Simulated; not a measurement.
Cs III, 53 electrons, occupied as [Kr] 4d10 5s2 5p5 (the NIST ground configuration). Method: scalar-relativistic Kohn-Sham, BLYP, spin-unpolarised, spherical densities, point nucleus; computed with a radial shooting solver on a logarithmic mesh with Libxc functionals.

Unscreened Slater integrals over Kohn-Sham orbitals (cm^-1).

integral,value
"F0(5p,5p)",99250
"F2(5p,5p)",53555
"F0(5p,5s)",106410
"G1(5p,5s)",70919
"F0(5p,4d)",124090
"F2(5p,4d)",35094
"G1(5p,4d)",10434
"G3(5p,4d)",9937.3
"F0(5p,4p)",125800
"F2(5p,4p)",31081
"G0(5p,4p)",6047.7
"G2(5p,4p)",7801.6
"F0(5s,5s)",115890
"F0(5s,4d)",141560
"G2(5s,4d)",16604
"F0(5s,4p)",143980
"G1(5s,4p)",10516
"F0(4d,4d)",236790
"F2(4d,4d)",120280
"F4(4d,4d)",80134
"F0(4d,4p)",250380
"F2(4d,4p)",127940
"G1(4d,4p)",162870
"G3(4d,4p)",101350
"F0(4p,4p)",266720
"F2(4p,4p)",140070

Derived for the open shells (J is the average intra-shell exchange parameter used in DFT+U). 5p: J = F2/5 = 10710 cm^-1.

Timing: the calculation behind this took 0.11 s (wall time) on one thread (processor not recorded).
